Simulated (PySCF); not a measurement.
# Po+ (polonium, charge +1): M06 calculation

Configuration: [Xe] 4f14 5d10 6s2 6p3, high-spin 4S determinant. Calculation: PySCF 2.14, in aug-cc-pVQZ-DK3 (10s9p7d4f2g, 118 functions); scalar relativity by spin-free X2C-1e.

```
Total energy                        : -22195.21 hartree
One-electron energy                 : -30292.91 hartree
Hartree (Coulomb) energy            : 8510.89 hartree
Exchange-correlation energy         : -413.19 hartree
⟨S²⟩                                : 3.7504
⟨L²⟩                                : 0.000
Sum of ⟨r⟩                          : 47.41 bohr
Sum of ⟨r²⟩                         : 62.33 bohr²
Langevin diamagnetic susceptibility : -49.4 ×10⁻⁶ cm³/mol
Time after the integrals            : of the order of 24 core-seconds
```

```
shell  electrons  mean orbital energy (hartree)  rms radius, mean of both spins (bohr)
 1s α          1                    -3419.20509                                 0.0175
 1s β          1                    -3419.20293                                 0.0175
 2s α          1                     -619.36825                                 0.0706
 2s β          1                     -619.36741                                 0.0706
 2p α          3                     -531.32543                                 0.0654
 2p β          3                     -531.32345                                 0.0654
 3s α          1                     -151.46291                                  0.180
 3s β          1                     -151.46181                                  0.180
 3p α          3                     -126.10608                                  0.183
 3p β          3                     -126.10431                                  0.183
 3d α          5                      -99.67342                                  0.168
 3d β          5                      -99.67226                                  0.168
 4s α          1                      -35.91870                                  0.393
 4s β          1                      -35.91627                                  0.393
 4p α          3                      -27.51399                                  0.419
 4p β          3                      -27.51125                                  0.419
 4d α          5                      -17.62242                                  0.444
 4d β          5                      -17.62031                                  0.444
 4f α          7                       -6.93587                                  0.466
 4f β          7                       -6.93327                                  0.466
 5s α          1                       -6.85618                                  0.863
 5s β          1                       -6.84705                                  0.863
 5p α          3                       -4.45069                                  0.976
 5p β          3                       -4.44415                                  0.976
 5d α          5                       -1.63700                                   1.25
 5d β          5                       -1.62767                                   1.25
 6s α          1                       -0.97453                                   2.18
 6s β          1                       -0.91231                                   2.18
 6p α          3                       -0.53357                                   2.77
```

Spin-orbit coupling, which splits the p, d and f shells strongly at this Z, is absent. Spin-orbit coupling is strong in this species (close to jj coupling), so the high-spin LS determinant is a model state, not a physical level.

Densities and radii are taken from the X2C orbitals without a picture-change correction, which distorts them close to the nucleus.
